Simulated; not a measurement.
Species: Er39+. Configuration: [Ne] 3s2 3p5.5 3d10 4s1.5 (fractional occupations, a model configuration). Calculated with a radial shooting solver on a logarithmic mesh with Libxc functionals: Dirac Kohn-Sham, Wu-Cohen GGA, spin-unpolarised, spherical densities, finite nucleus; open shells fill j = l - 1/2 first; Fermi nuclear charge, rms radius 5.2516 fm.

Unscreened Slater integrals over Kohn-Sham orbitals (eV). Large and small components are both included. Empty in this configuration: 4p1/2.

\begin{tabular}{lr}
integral & value \\ \hline
F0(4s1/2,4s1/2) & 55.369 \\
F0(4s1/2,3d5/2) & 69.424 \\
G2(4s1/2,3d5/2) & 6.6285 \\
F0(4s1/2,3d3/2) & 69.676 \\
G2(4s1/2,3d3/2) & 6.5630 \\
F0(4s1/2,3p3/2) & 68.076 \\
G1(4s1/2,3p3/2) & 6.9843 \\
F0(4s1/2,4p1/2) & 55.596 \\
G1(4s1/2,4p1/2) & 37.144 \\
F0(3d5/2,3d5/2) & 123.93 \\
F2(3d5/2,3d5/2) & 63.439 \\
F4(3d5/2,3d5/2) & 40.880 \\
F0(3d5/2,3d3/2) & 125.15 \\
F2(3d5/2,3d3/2) & 63.833 \\
G2(3d5/2,3d3/2) & 62.898 \\
G4(3d5/2,3d3/2) & 40.517 \\
F0(3d5/2,3p3/2) & 115.19 \\
F2(3d5/2,3p3/2) & 55.273 \\
G1(3d5/2,3p3/2) & 59.455 \\
G3(3d5/2,3p3/2) & 39.502 \\
F0(3d5/2,4p1/2) & 70.250 \\
G3(3d5/2,4p1/2) & 6.9080 \\
F0(3d3/2,3d3/2) & 126.42 \\
F2(3d3/2,3d3/2) & 64.287 \\
F0(3d3/2,3p3/2) & 116.13 \\
F2(3d3/2,3p3/2) & 55.149 \\
G1(3d3/2,3p3/2) & 58.595 \\
G3(3d3/2,3p3/2) & 38.928 \\
F0(3d3/2,4p1/2) & 70.528 \\
G1(3d3/2,4p1/2) & 6.8187 \\
F0(3p3/2,3p3/2) & 110.02 \\
F2(3p3/2,3p3/2) & 55.094 \\
F0(3p3/2,4p1/2) & 68.841 \\
G2(3p3/2,4p1/2) & 7.1433 \\
F0(4p1/2,4p1/2) & 55.869 \\
\end{tabular}

The calculation behind this needed 0.13 s of wall time on one thread (processor not recorded).
